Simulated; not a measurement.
Geometry optimisation, RKS B3LYP-D4/STO-3G.

input.yaml

```yaml
crystal:
  periodic: [false, false, false]
  atoms:
    - { symbol: O, position_ang: [-1.21062, 0.78632, -0.30156] }
    - { symbol: C, position_ang: [-0.0237, 0.50735, 0.34189] }
    - { symbol: B, position_ang: [1.30895, 0.26554, -0.3084] }
    - { symbol: C, position_ang: [0.74611, -0.93581, -0.01756] }
    - { symbol: H, position_ang: [-1.13062, 0.5831, -1.24199] }
    - { symbol: H, position_ang: [-0.17864, 0.74985, 1.39155] }
    - { symbol: H, position_ang: [0.48851, -1.95635, 0.13607] }
basis:
  gaussian: { orbitals: STO-3G }
hamiltonian:
  xc: b3lyp
  dispersion: d4
relax:
  f_tol: 0.02
  max_steps: 50
output:
  orbitals: {}
```

Run as:

```bash
$ dft run input.yaml --threads 1 --pin off --max-ram 2048MiB --backend cpu --events-out ev --progress --plain --runs-dir out
```

Task: Where does it end, and by what steps?

Result: The run converged. Limits of this set-up: minimal basis. After 13 steps the energy has fallen by 1.411 eV; B3 moved furthest, 1.24 Å. Parted: C2–C4.

```json
{"step": "0", "energy less start (eV)": "0.0000", "largest force component (eV/Å)": "3.229", "accepted": "yes"}
{"step": "1", "energy less start (eV)": "-0.2567", "largest force component (eV/Å)": "0.887", "accepted": "yes"}
{"step": "2", "energy less start (eV)": "-0.3171", "largest force component (eV/Å)": "0.649", "accepted": "yes"}
{"step": "3", "energy less start (eV)": "-0.3611", "largest force component (eV/Å)": "0.660", "accepted": "yes"}
{"step": "4", "energy less start (eV)": "-0.4349", "largest force component (eV/Å)": "1.250", "accepted": "yes"}
{"step": "5", "energy less start (eV)": "-0.5591", "largest force component (eV/Å)": "2.873", "accepted": "yes"}
{"step": "6", "energy less start (eV)": "-0.7240", "largest force component (eV/Å)": "2.993", "accepted": "yes"}
{"step": "7", "energy less start (eV)": "-0.9788", "largest force component (eV/Å)": "3.141", "accepted": "yes"}
{"step": "8", "energy less start (eV)": "-1.1921", "largest force component (eV/Å)": "0.966", "accepted": "yes"}
{"step": "9", "energy less start (eV)": "-1.3014", "largest force component (eV/Å)": "1.126", "accepted": "yes"}
{"step": "10", "energy less start (eV)": "-1.4048", "largest force component (eV/Å)": "0.387", "accepted": "yes"}
{"step": "11", "energy less start (eV)": "-1.4108", "largest force component (eV/Å)": "0.106", "accepted": "yes"}
{"step": "12", "energy less start (eV)": "-1.4112", "largest force component (eV/Å)": "0.096", "accepted": "yes"}
{"step": "13", "energy less start (eV)": "-1.4115", "largest force component (eV/Å)": "0.011", "accepted": "yes"}
```

```xyz
7
Properties=species:S:1:pos:R:3
O -1.200 1.413 -0.416
C -0.278 0.825 0.435
B 0.410 -0.426 0.201
C 0.998 -1.555 -0.062
H -1.261 0.763 -1.211
H -0.163 1.482 1.325
H 1.495 -2.501 -0.273
```

Whether the end is a true minimum wasn't checked by a vibrational analysis.

Time of the run: 17 s on 1 thread of Arm Neoverse V1 (shared host), peak memory 0.11 GiB.
